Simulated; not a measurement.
One composition, many first guesses: H4O2Si2. Multiplicity 1 throughout.

Method: PBE/def2-TZVP, restricted.

```tsv
	start	first stationary point	final structure	point group	ΔE (kcal/mol)
A	O[SiH2]O[SiH]	minimum	same bonds	C1	39.9
B	O[Si][SiH2]O	minimum	same bonds	Cs	64.2
C	O=[Si](O)[SiH3]	minimum	same bonds	Cs	49.5
D	O[Si]O[SiH3]	minimum	same bonds	Cs	24.0
E	O[Si@H]1O[SiH2]1	minimum	same bonds	C1	40.2
F	O1[SiH2]O[SiH2]1	minimum	same bonds	D2h	0.0
```

ΔE is the electronic energy of the final structure above the lowest one found. Bonds are judged by distance (1.2 times the sum of covalent radii, 1.32 for bridging hydrogen, 1.5 where pieces are held stiffly; atoms across a flat four-ring of two O, N, S or halogen bridges, and doubly bridged s-block atoms, are not joined). A few starts can't show that the lowest structure is among them. Each isomer stands in the conformation that its start led to.
